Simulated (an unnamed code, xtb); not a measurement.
# Relative energy of two structures of CHPSnTe

Structure a is a singlet given by its coordinates and structure b is a singlet given by its coordinates. Both are isolated molecules in the gas phase, relaxed with PBE0-D3(BJ)/def2-SVP.

a (Å):

```xyz
5

C    -0.6319   -0.0794   -0.2653
P     0.9052   -0.1120   -1.2470
Sn    0.3721    1.6879    0.6020
Te    0.8006   -1.1694    1.0245
H    -1.5836   -0.5801   -0.4705
```

Close contacts (Å): C1–P2 1.82, C1–Sn3 2.21, C1–Te4 2.21, P2–Sn3 2.63, P2–Te4 2.51, Sn3–Te4 2.92, C1–H5 1.09.

b (Å):

```yaml
atoms:
  - { symbol: C, position_ang: [0.2715, -0.7058, 1.0394] }
  - { symbol: P, position_ang: [-0.0948, -1.1814, -0.5298] }
  - { symbol: Sn, position_ang: [-1.6421, -0.7849, 2.0697] }
  - { symbol: Te, position_ang: [-2.5160, -0.4135, -0.5859] }
  - { symbol: H, position_ang: [1.2824, -0.8724, 1.4374] }
```

Close contacts (Å): C1–P2 1.68, C1–Sn3 2.17, P2–Te4 2.54, Sn3–Te4 2.82, C1–H5 1.10.

Energies in hartree; the thermal terms are from PBE0-D3(BJ)/def2-SVP harmonic frequencies (ideal gas, rigid rotor, one conformer each, 400 K, 1 atm) and include the zero-point energy:

|  | a | b |
| --- | --- | --- |
| E, CCSD(T)/def2-SVP | −859.880170 | −859.892393 |
| E, MP2/def2-SVP | −859.832971 | −859.838206 |
| E, MP2/def2-TZVPP | −860.650929 | −860.641338 |
| zero-point energy | 0.016698 | 0.016363 |
| H(400 K) − E | 0.025755 | 0.025873 |
| G(400 K) − E | −0.028692 | −0.030427 |

Question: Correct the CCSD(T) difference for the basis set by the MP2 change, then work out ΔE, ΔE₀, ΔH and ΔG for a → b in kJ/mol (1 Eh = 2625.50 kJ/mol) and the equilibrium ratio [b]/[a].

Answer: 1. Differences b − a: CCSD(T) −0.012223, MP2 in the small set −0.005235, MP2 in the large set +0.009591 Eh.
2. ΔE = −0.012223 + (+0.009591 − (−0.005235)) = +0.002603 Eh = +6.83 kJ/mol.
3. ΔE₀ = ΔE + ΔZPE = +0.002603 + (−0.000335) Eh = +5.95 kJ/mol.
4. ΔH = ΔE + (+0.000118) Eh = +7.14 kJ/mol.
5. ΔG = ΔE + (−0.001735) Eh = +2.28 kJ/mol, so ΔS = (ΔH − ΔG)/T = +12.2 J/(mol K).
6. kT = 1.2667 mEh, so K = [b]/[a] = exp(−ΔG/kT) = exp(−0.69) ≈ 0.5.

The two are too close for this level to say which is favoured. An error of 4 kJ/mol in ΔG would change K by a factor of 3.3. The basis-set step is large, which makes the value less sure. GFN2-xTB, HF/STO-3G, r2SCAN-D4/def2-SVP, PBE0-D3(BJ)/def2-SVP, HF/def2-SVP, MP2/def2-SVP, CCSD(T)/def2-SVP gave ΔE the other sign. Mirror images and further conformers aren't counted.

Other levels gave ΔE = −7.7 (GFN2-xTB); −13.8 (HF/STO-3G, GFN2-xTB geometries); −20.1 (r2SCAN-D4/def2-SVP, GFN2-xTB geometries); −13.3 (PBE0-D3(BJ)/def2-SVP); −64.4 (HF/def2-SVP); −13.7 (MP2/def2-SVP); −32.1 (CCSD(T)/def2-SVP) kJ/mol. The correlated steps freeze 14 core orbitals; the filled d shell of Sn and Te is correlated, in a basis made for valence electrons. Atoms past krypton carry core potentials in the def2 sets, without spin–orbit terms. Programs: unnamed code, xtb 6.7.1.

Wall-clock times with 5 atoms in the input: unnamed code (12 runs), 1.5 to 98 s each. They ran on one thread of Arm Neoverse V2. Each time covers all that its run computed. The hosts were shared with other jobs. The unnamed code was a development build.
